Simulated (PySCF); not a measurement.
# ²⁹Si chemical shifts

One computed conformer, relativity neglected, no solvent model, equivalent nuclei averaged. Coordinates at the GFN2-xTB level; shieldings: GIAO PBE0/pcSseg-1; PySCF 2.14.0 with density-fitted response routines.

Shieldings were converted by a linear fit to measured shifts: ²⁹Si: δ = 279.94 − 0.822σ (rms 8.9 ppm, 72 shifts, 25.8 ppm with the 6 outliers that the fit left out vs TMS, solution or neat liquid). A few per cent of atoms miss by over 2 rms, more outside the fitted compound classes.

**Question.** Give the ²⁹Si shifts of `Cc1ccoc1[SiH2]P`, `C[SiH2]C[Si@@H]1CC[SiH2][C@H]1F`, `P[SiH2]Cc1ccco1`, `CC(=S)CSC[SiH3]`, `C[SiH2]C[C@@H]1CC[SiH2][Si@H]1F`, `C#C[Si@](F)(C#CC)SC`.

**Answer.** 
```csv
compound,environment,δ (ppm)
Cc1ccoc1[SiH2]P,"silicon bonded to C, P, 2 H",-60.2
[CH3:1][SiH2:2][CH2:3][Si@@H:4]1[CH2:5][CH2:6][SiH2:7][C@H:8]1[F:9],"Si4: silicon bonded to 3 C, H, in a 5-membered ring",-6.1
[CH3:1][SiH2:2][CH2:3][Si@@H:4]1[CH2:5][CH2:6][SiH2:7][C@H:8]1[F:9],"Si7: silicon bonded to 2 C, 2 H, in a 5-membered ring",-32.1
[CH3:1][SiH2:2][CH2:3][Si@@H:4]1[CH2:5][CH2:6][SiH2:7][C@H:8]1[F:9],"Si2: silicon bonded to 2 C, 2 H",-44.5
P[SiH2]Cc1ccco1,"silicon bonded to C, P, 2 H",-41.7
CC(=S)CSC[SiH3],"silicon bonded to C, 3 H",-68.1
[CH3:1][SiH2:2][CH2:3][C@@H:4]1[CH2:5][CH2:6][SiH2:7][Si@H:8]1[F:9],"Si8: silicon bonded to C, F, Si, H, in a 5-membered ring",30.8
[CH3:1][SiH2:2][CH2:3][C@@H:4]1[CH2:5][CH2:6][SiH2:7][Si@H:8]1[F:9],"Si2: silicon bonded to 2 C, 2 H",-43.9
[CH3:1][SiH2:2][CH2:3][C@@H:4]1[CH2:5][CH2:6][SiH2:7][Si@H:8]1[F:9],"Si7: silicon bonded to C, Si, 2 H, in a 5-membered ring",-72.5
C#C[Si@](F)(C#CC)SC,"silicon bonded to 2 C, F, S",-34.7
```

**Question.** Order these by ²⁹Si shift, lowest first.
A. O=C[Si]1(P)CC=CC1
B. C#C[Si@@H](P)O/C=C/C
C. C#C[C@@H]1CCO[Si@@H]1P
D. CC(=O)C#C[SiH2]P

**Answer.** D (-67.1 ppm, silicon bonded to C, P, 2 H), B (-34.7 ppm, silicon bonded to C, O, P, H), A (-9.7 ppm, silicon bonded to 3 C, P, in a 5-membered ring), C (13.7 ppm, silicon bonded to C, O, P, H, in a 5-membered ring).

Timing: 10 timed runs behind this (PBE0/pcSseg-1 NMR shielding; inputs of 14 to 24 atoms) took 40 s to 1.9 min of wall time each (median 65 s), on one thread of various Arm Neoverse processors. The hosts were shared with other jobs.
